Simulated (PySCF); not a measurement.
## Substituent chemical shifts

Parent skeleton `[CH2:1]1[CH2:2][SiH2:3][O:4][SiH2:5]1`; one hydrogen on atom 3 is replaced by X. Hydrogens on one atom are averaged.

Computational details: shieldings: GIAO PBE0/pcSseg-1, PBE0-D3(BJ)/def2-SVP geometry, in PySCF (one computed conformer, non-relativistic, gas phase).

References, each an isolated molecule treated in the same way: $^{13}$C (σ = 184.41 ppm), $^{29}$Si (σ = 351.99 ppm), $^{1}$H (σ = 31.27 ppm) against TMS; $^{17}$O (σ = 334.56 ppm) against H2O.

Parent (X = H): C1 7.9, C2 7.9, Si3 1.6, O4 31.4, Si5 1.6, H(C1) 0.98, H(C2) 0.98, H(Si3) 5.01, H(Si5) 5.01 ppm. Effects are Δδ = δ(X) − δ(H), positive for deshielding.

Known members:
```csv
X,C1,C2,Si3,O4,Si5,H(C1),H(C2),H(Si3),H(Si5)
propynyl,-0.8,+3.2,-18.2,+16.7,-0.8,+0.04,-0.10,+0.04,-0.02
C2H5,+0.4,+1.4,+21.3,+15.4,-1.5,-0.01,-0.19,-0.13,-0.02
C(S)CH3,+0.9,+4.2,-21.0,+25.1,+1.3,-0.04,-0.14,-0.25,+0.11
2-thienyl,-1.5,+4.5,+2.9,+7.5,+0.3,-0.10,+0.01,+0.68,+0.11
COOH,+0.2,+1.1,-3.8,+17.9,+3.1,+0.04,+0.11,-0.12,+0.10
```

Four more derivatives gave (Δδ, ppm):
| compound | C1 | C2 | Si3 | O4 | Si5 | H(C1) | H(C2) | H(Si3) | H(Si5) |
| --- | --- | --- | --- | --- | --- | --- | --- | --- | --- |
| 1 | +0.2 | +0.0 | -12.8 | +15.3 | +2.5 | +0.05 | +0.09 | -0.24 | +0.06 |
| 2 | -1.4 | +1.1 | -3.6 | +23.0 | -1.1 | -0.08 | -0.22 | +0.13 | +0.02 |
| 3 | -2.0 | +1.9 | +3.0 | +48.3 | -0.8 | +0.02 | -0.22 | +0.07 | +0.02 |
| 4 | +0.6 | +1.6 | +27.5 | +19.4 | -2.2 | -0.02 | -0.08 | -0.91 | +0.01 |

Their substituents are CONH2, F, NMe2, cPr. Which is which?

Answers

1: X = CONH2 (NC(=O)[Si@H]1CC[SiH2]O1); 2: X = NMe2 (CN(C)[Si@H]1CC[SiH2]O1); 3: X = F (F[Si@H]1CC[SiH2]O1); 4: X = cPr (C1C[Si@H](C2CC2)O[SiH2]1).

Experimental scales use liquid or dissolved standards, which lie at an offset from isolated H2O (liquid H2O: subtract about 36 ppm).

Cost: 10 timed runs behind this (PBE0/pcSseg-1 NMR shielding; inputs of 13 to 21 atoms) needed 16 to 78 s of wall time each (median 41 s), on one thread of Arm Neoverse N1 or Arm Neoverse V2 (where recorded). Some hosts were shared with other jobs.
